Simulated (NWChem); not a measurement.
```csv
,SMILES,formula,geometry optimised at
A,[NH2][Sn]([OH])([Cl])[Cl],SnNH3OCl2,PBE0/def2-SVP
B,[CH3][Sn]([OH])([F])[F],CH4F2OSn,PBE0/def2-SVP
C,[NH2][InH][O]C,CH6InNO,PBE0/def2-SVP
D,[SiH](F)(I)I,SiHI2F,PBE-D3(BJ)/def2-SVP
```

Q: Rank by dipole moment, lowest first, as NWChem gives it at PW91/def2-SVP; def2 core potentials past Kr. Flexible species stand in one conformer each, which need not be the lowest.

A: D (1.01 D), A (1.61 D), C (2.30 D), B (2.69 D)
